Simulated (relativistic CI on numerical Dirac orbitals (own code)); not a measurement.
Electric-dipole transitions in Db LXXXVII

Computed by Dirac-Coulomb-Breit CI, separate exchange-only KLI orbitals for each configuration, model QED, unscaled Slater integrals (own radial code, finite nucleus).

CI space (outside the closed core [Ne]): 3s2 3p6 3d, 3s2 3p5 3d2, 3s 3p6 3d2, 3s2 3p6 4s, 3s2 3p6 4p, 3s2 3p6 4d, 3s2 3p5 3d 4s, 3s2 3p6 4f, 3s2 3p5 3d 4p, 3p6 3d3, 3p5 3d4, 3p5 3d3 4s. Double excitations out of closed p, d and f shells are left out; levels of such configurations are missing from the list, as are those of other unlisted configurations, and high levels can miss mixing partners. These lack a partner that the ground configuration has and come out too high: 3s2 3p5 3d 4p.

| λ vac (Å) | Lower | Upper | A (s⁻¹) | gf | Branching (%) |
| --- | --- | --- | --- | --- | --- |
| 2.0422 | 3s2 3p6 3d 2D_3/2 [1] | 3s2 3p6 4f 2F°_5/2 [113] | 9.64e+14 | 3.62e+00 | 93.8 |
| 2.1592 | 3s2 3p6 3d 2D_5/2 [2] | 3s2 3p6 4f 2F°_7/2 [120] | 9.74e+14 | 5.44e+00 | 100.0 |
| 2.4519 | 3s2 3p6 3d 2D_5/2 [2] | 3s2 3p5 3d 4s 2D°_5/2 [85] | 1.51e+14 | 8.18e-01 | 99.6 |
| 2.4571 | 3s2 3p6 3d 2D_3/2 [1] | 3s2 3p5 3d 4s 2D°_3/2 [72] | 1.88e+14 | 6.82e-01 | 99.7 |
| 2.4584 | 3s2 3p6 3d 2D_3/2 [1] | 3s2 3p5 3d 4s 2F°_5/2 [71] | 1.11e+14 | 6.01e-01 | 99.5 |
| 2.4643 | 3s2 3p6 3d 2D_5/2 [2] | 3s2 3p5 3d 4s 2F°_7/2 [81] | 1.56e+14 | 1.14e+00 | 99.6 |
| 4.9496 | 3s2 3p6 3d 2D_3/2 [1] | 3s2 3p5 3d2 2D°_3/2 [34] | 1.25e+14 | 1.84e+00 | 99.9 |
| 4.9583 | 3s2 3p6 3d 2D_5/2 [2] | 3s2 3p5 3d2 2P°_3/2 [45] | 8.28e+13 | 1.22e+00 | 99.9 |
| 4.9786 | 3s2 3p6 3d 2D_5/2 [2] | 3s2 3p5 3d2 2F°_7/2 [44] | 7.67e+13 | 2.28e+00 | 99.9 |
| 4.9914 | 3s2 3p6 3d 2D_5/2 [2] | 3s2 3p5 3d2 2D°_5/2 [43] | 8.04e+13 | 1.80e+00 | 99.9 |
| 5.1073 | 3s2 3p5 3d2 2H°_11/2 [12] | 3s 3p6 3d2 2G_9/2 [53] | 8.35e+13 | 3.26e+00 | 60.7 |
| 5.1188 | 3s2 3p5 3d2 2G°_7/2 [6] | 3s 3p6 3d2 4F_5/2 [41] | 9.19e+13 | 2.17e+00 | 66.5 |
| 5.1223 | 3s2 3p5 3d2 4G°_11/2 [23] | 3s 3p6 3d2 4F_9/2 [59] | 8.27e+13 | 3.25e+00 | 60.5 |
| 5.1270 | 3s2 3p5 3d2 4G°_9/2 [9] | 3s 3p6 3d2 4F_7/2 [47] | 8.19e+13 | 2.58e+00 | 59.7 |
| 5.1278 | 3s2 3p5 3d2 4D°_3/2 [3] | 3s 3p6 3d2 4F_3/2 [38] | 5.16e+13 | 8.14e-01 | 37.8 |
| 5.1309 | 3s2 3p5 3d2 4F°_7/2 [10] | 3s 3p6 3d2 4F_5/2 [48] | 5.47e+13 | 1.30e+00 | 40.1 |
| 14.110 | 3s2 3p6 3d 2D_5/2 [2] | 3s2 3p5 3d2 2P°_3/2 [31] | 5.97e+12 | 7.13e-01 | 100.0 |
| 14.151 | 3s2 3p6 3d 2D_5/2 [2] | 3s2 3p5 3d2 2D°_5/2 [30] | 7.64e+12 | 1.38e+00 | 99.6 |
| 14.196 | 3s2 3p6 3d 2D_3/2 [1] | 3s2 3p5 3d2 2F°_5/2 [21] | 6.44e+12 | 1.17e+00 | 99.6 |
| 14.317 | 3s2 3p6 3d 2D_3/2 [1] | 3s2 3p5 3d2 2D°_3/2 [20] | 5.81e+12 | 7.15e-01 | 99.9 |

Terms are leading LS components. Brackets give the number of a level in order of energy, since labels repeat. The list gives strong lines, with weight on those to low levels, without lines whose two gauges differ by over a factor of 2.5, among the lowest 200 of 570 levels, so that lines to higher ones, which can be the strongest, are missing. Levels whose partners in the same complex of configurations lie outside the list can be far off, and so can their lines. Rates are taken at the computed energies, electric ones in the length gauge.

At this charge energies of transitions that change n are usually good to better than 1 %, and those within a shell (Δn = 0) to a few per cent.

LS names give the leading component of a level, which can be under half, so a name can repeat, a term be missing and a line seem to break the LS rules.

Timing: the calculation behind this needed 0.5 s (wall time) on one thread of Arm Neoverse V2. The host was shared with other jobs, which can slow a run.
